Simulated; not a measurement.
Reaction (formal exchange of groups at a B–C bond): `C=CCB(Cl)Cl` + `F[SiH](F)F` → `F[Si](F)(F)B(Cl)Cl` + `C=CC`

Program: an electronic-structure code. Geometries: PBE0-D4/def2-TZVP. ΔE: electronic, gas phase. CCSD(T)/CBS is the MP2 limit (def2-TZVPP, def2-QZVPP) plus CCSD(T) − MP2 in def2-TZVPP, frozen cores. One conformer a species, not always the lowest.

```
             species  CCSD(T)/def2-TZVPP energy (Eh)
       `C=CCB(Cl)Cl`                     -1061.41928
        `F[SiH](F)F`                      -589.09412
`F[Si](F)(F)B(Cl)Cl`                     -1532.81541
              `C=CC`                      -117.68421
```

Work out ΔE.

ΔE = (-1532.81541) + (-117.68421) − (-1061.41928) − (-589.09412) = 0.01378 Eh = +36.2 kJ/mol. CCSD(T)/CBS gives +35.7 kJ/mol.

Largest T1 diagnostic among the species: 0.013.

From r2SCAN to r2SCAN0 (25 % exact exchange), in def2-TZVPP and without D4, ΔE moves by +3.5 kJ/mol. Leaving LDA and LC-ωPBE aside and taking each functional with its dispersion term where it has one, the values, not all of them listed here, spread over 15.6 kJ/mol, from revPBE-D4 to PBE-QIDH. LDA lies +7.3 kJ/mol from PBE without D4.

Wall times of runs on species here (5 to 11 atoms): revPBE-D4/def2-TZVPP single point (4 runs), 0.8 to 2.9 s each; CCSD(T)/def2-TZVPP single point (4 runs), 11 s to 4.1 min each. They ran on 2 to 4 threads of Arm Neoverse V2 (where recorded). Some hosts were shared, so the times are rough. The program was a development build.
